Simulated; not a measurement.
Reactions of `BC[SiH2]Cl`.

Gas-phase electronic energies from the program, PBE0-D4/def2-TZVP geometries. CCSD(T)/CBS adds triple-zeta CCSD(T) − MP2 to the extrapolated MP2 energy (def2 sets, frozen cores). This one scheme is used for every species. Double bonds are as drawn, so ΔE can hold a change between cis and trans. For Ga outer-core shells are correlated without core-valence functions, which leaves a few kJ/mol of doubt a bond. Scalar relativity is left out up to krypton. Each species was taken in one conformer, which may not be the lowest. Close contacts that the SMILES don't draw, and that count in the energies: Ga···Cl 2.78 Å in `Cl[SiH2][CH2][GaH2]`.

(1) Order these by ΔE at CCSD(T)/CBS, lowest first. (Best estimate.)
A. `BC[SiH2]Cl` + `C=C[SiH2]N` → `BN[SiH2]C=C` + `C[SiH2]Cl`
B. `BC[SiH2]Cl` + `N[SiH3]` → `[SiH3]N[SiH2]Cl` + `BC`
C. `BC[SiH2]Cl` + `N[SiH2]F` → `BN[SiH2]F` + `C[SiH2]Cl`
D. `BC[SiH2]Cl` + CH₃SH → `BSC` + `C[SiH2]Cl`
E. `BC[SiH2]Cl` + `C/N=C/O` → `BCO/C=N/C` + `[SiH3]Cl`
F. `BC[SiH2]Cl` + `FCCl` → `BCC(F)Cl` + `[SiH3]Cl`
G. `BC[SiH2]Cl` + `[GaH3]` → `Cl[SiH2][CH2][GaH2]` + BH₃

Largest T1 diagnostic: 0.014, for `BSC`.

Results:

(1) A (-30.4 kcal/mol), C (-27.8 kcal/mol), D (-22.1 kcal/mol), B (-13.3 kcal/mol), G (+0.2 kcal/mol), F (+9.7 kcal/mol), E (+26.1 kcal/mol).

Wall-clock times of runs on species here (4 to 14 atoms): PBE0-D4/def2-TZVP relaxation (18 runs), 2 to 64 s each; PBE0-D4/def2-TZVP vibrational analysis (16 runs), 3.5 s to 5.3 min each. They ran on 2 to 4 threads of various Arm Neoverse and Intel Xeon processors (where recorded). Some hosts were shared with other jobs. The program was a development build.
